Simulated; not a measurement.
cyclobutene (C4H6), SMILES C1=CCC1.

Coordinates come from a B3LYP-D3(BJ)/def2-SVP optimisation.

Two levels are set side by side: PBE/def2-SVPD and PBE0/def2-SVPD. Energy differences of separate SCF runs at the same geometry; the states with an electron removed or added have multiplicity 2 and 2. Differences are taken from unrounded values.

```json
[
 {"quantity": "vertical ionisation energy (eV)", "PBE0": "9.42"},
 {"quantity": "vertical singlet–triplet gap (eV)", "PBE0": "4.14"}
]
```

Question: What does PBE give, and how far is it from PBE0? (The exact figures need the calculation; the answer reports its results.)

Answer: 
```csv
quantity,PBE,PBE minus PBE0
vertical ionisation energy (eV),9.44,0.02
vertical singlet–triplet gap (eV),4.31,0.17
```
